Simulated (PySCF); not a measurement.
buckled Sb flake of 2 rings `[SbH]1[SbH][SbH][Sb]2[SbH][SbH][SbH][SbH][Sb]2[SbH]1` (charge 0, multiplicity 1), CAM-B3LYP-D3(BJ)/def2-SVP // PBE-D3(BJ)/def2-SVP run with PySCF. The calculation was stopped at its time limit.

```python
import json, numpy as np
from pyscf import gto, dft
from fastk import lowrank_exchange
atoms = """
Sb    -4.066440    -1.207281     0.689196
Sb    -4.152111     1.310315    -0.719831
Sb    -2.071365     2.422354     0.945272
Sb    -0.048247     1.423310    -0.850105
Sb     2.022581     2.560978     0.812033
Sb     4.101614     1.486612    -0.884656
Sb     4.164856    -1.022077     0.517612
Sb     2.058839    -2.073943    -1.154668
Sb     0.011158    -1.056213     0.595689
Sb    -2.028294    -2.214858    -1.090631
H     -5.313458    -1.814394    -0.367995
H     -5.362625     1.880280     0.398069
H     -2.142947     3.910877     0.040464
H      2.025091     1.185712     1.886481
H      5.313559     2.131688     0.187650
H      5.345762    -1.673044    -0.594516
H      2.087437    -3.560275    -0.243932
H     -1.945511    -3.690142    -0.166132
"""
def scf(charge, spin, dm0=None):
    mol = gto.M(atom=atoms, basis='def2-svp', ecp={'Sb': 'def2-svp'}, charge=charge, spin=spin, verbose=4, max_memory=15120)
    mf = dft.KS(mol, xc='cam-b3lyp').density_fit(auxbasis="def2-universal-jkfit")
    mf.disp = 'd3bj'
    mf.grids.level = 3
    mf.conv_tol = 1e-8
    mf.max_cycle = 60
    mf.kernel(dm0)
    if not mf.converged:
        mf = mf.newton().run(mf.mo_coeff, mf.mo_occ).undo_soscf()
    return mf
mf = scf(0, 0)
lowrank_exchange(mf)  # same exchange matrices as the stock routine, built faster for response steps
e, occ = np.ravel(mf.mo_energy), np.ravel(mf.mo_occ)
ev = 27.211386245988
occupied, empty = np.sort(e[occ > 0]) * ev, np.sort(e[occ == 0]) * ev
print("highest occupied levels (eV):", np.round(occupied[-6:], 3))
print("lowest empty levels (eV):", np.round(empty[:6], 3))
res = dict(converged=bool(mf.converged), energy=mf.e_tot, dispersion=float(mf.get_dispersion()) if mf.do_disp() else 0.0, nlc=bool(mf.do_nlc()), nao=mf.mol.nao, cycles=mf.cycles,
           occupied=occupied[-8:].tolist(), empty=empty[:8].tolist(), dipole=mf.dip_moment().tolist(), s2=float(mf.spin_square()[0]),
           mulliken=mf.mulliken_pop(verbose=3)[1].tolist(), meta_lowdin=mf.mulliken_meta(verbose=3)[1].tolist())
mf.grids = dft.gen_grid.Grids(mf.mol).set(level=1).build()  # coarser grid for the response steps
res["stable_to_uks"] = bool(mf.stability(internal=False, external=True, return_status=True)[3])
for singlet, n in ((True, 6), (False, 3)):
    td = mf.TDA(); td.singlet = singlet; td.nstates = n; td.conv_tol = 1e-4; td.kernel(); td.analyze(verbose=3)
    res["singlets" if singlet else "triplets"] = dict(e=(td.e * ev).tolist(), converged=np.ravel(td.converged).tolist(), f=td.oscillator_strength().tolist() if singlet else None)
dm = mf.make_rdm1()
res["vertical"] = []
for charge, spin in [(1, 1), (-1, 1)]:
    ion = scf(charge, spin, np.array([dm / 2, dm / 2]) if dm.ndim == 2 else dm.sum(0))
    res["vertical"].append(dict(charge=charge, spin=spin, energy=ion.e_tot, converged=bool(ion.converged), s2=float(ion.spin_square()[0]), homo=float(np.ravel(ion.mo_energy)[np.ravel(ion.mo_occ) > 0].max() * ev)))
json.dump(res, open("result.json", "w"))
```

The limit fell in the triplet step, after the singlet excitations were done. The last lines of the output follow. Both tables of charges end up under the same title, but the first is the plain Mulliken analysis and the second is the one on meta-Löwdin orbitals. They differ about tenfold on hydrogen, so the second shouldn't be read as a real charge transfer:

```
charge of    0Sb =      0.07546
charge of    1Sb =      0.07605
charge of    2Sb =      0.07537
charge of    3Sb =     -0.02545
charge of    4Sb =      0.06563
charge of    5Sb =      0.07134
charge of    6Sb =      0.08856
charge of    7Sb =      0.07602
charge of    8Sb =     -0.00941
charge of    9Sb =      0.06630
charge of   10H =     -0.07154
charge of   11H =     -0.07122
charge of   12H =     -0.06926
charge of   13H =     -0.06393
charge of   14H =     -0.07067
charge of   15H =     -0.07625
charge of   16H =     -0.06795
charge of   17H =     -0.06906
 ** Mulliken atomic charges  **
charge of    0Sb =      0.67426
charge of    1Sb =      0.67773
charge of    2Sb =      0.66430
charge of    3Sb =      0.02218
charge of    4Sb =      0.64160
charge of    5Sb =      0.67750
charge of    6Sb =      0.69384
charge of    7Sb =      0.67075
charge of    8Sb =      0.04539
charge of    9Sb =      0.65744
charge of   10H =     -0.67521
charge of   11H =     -0.67642
charge of   12H =     -0.67683
charge of   13H =     -0.68872
charge of   14H =     -0.67508
charge of   15H =     -0.67867
charge of   16H =     -0.67662
charge of   17H =     -0.67744
tot grids = 100040
rhf_real2complex: lowest eigs of H = [0.12927539 0.13131168 0.13388323]
<class 'pyscf.df.df_jk.DFRKS'> wavefunction is stable in the real -> complex stability analysis
rhf_external: lowest eigs of H = [0.08168497 0.08282412 0.08352565]
<class 'pyscf.df.df_jk.DFRKS'> wavefunction is stable in the RHF/RKS -> UHF/UKS stability analysis

******** <class 'pyscf.tdscf.rks.TDA'> for <class 'pyscf.df.df_jk.DFRKS'> ********
nstates = 6 singlet
deg_eia_thresh = 1.000e-03
wfnsym = None
conv_tol = 0.0001
eigh lindep = 1e-12
eigh level_shift = 0
eigh max_cycle = 100

Excitation energies (eV)
[3.73409646 3.8031712  3.86479866 3.91807755 3.93880678 4.03259856]

** Singlet excitation energies and oscillator strengths **
Excited State   1:      3.73410 eV    332.03 nm  f=0.0270
Excited State   2:      3.80317 eV    326.00 nm  f=0.0007
Excited State   3:      3.86480 eV    320.80 nm  f=0.0188
Excited State   4:      3.91808 eV    316.44 nm  f=0.0050
Excited State   5:      3.93881 eV    314.78 nm  f=0.1316
Excited State   6:      4.03260 eV    307.45 nm  f=0.0320

******** <class 'pyscf.tdscf.rks.TDA'> for <class 'pyscf.df.df_jk.DFRKS'> ********
nstates = 3 triplet
deg_eia_thresh = 1.000e-03
wfnsym = None
conv_tol = 0.0001
eigh lindep = 1e-12
eigh level_shift = 0
eigh max_cycle = 100
```
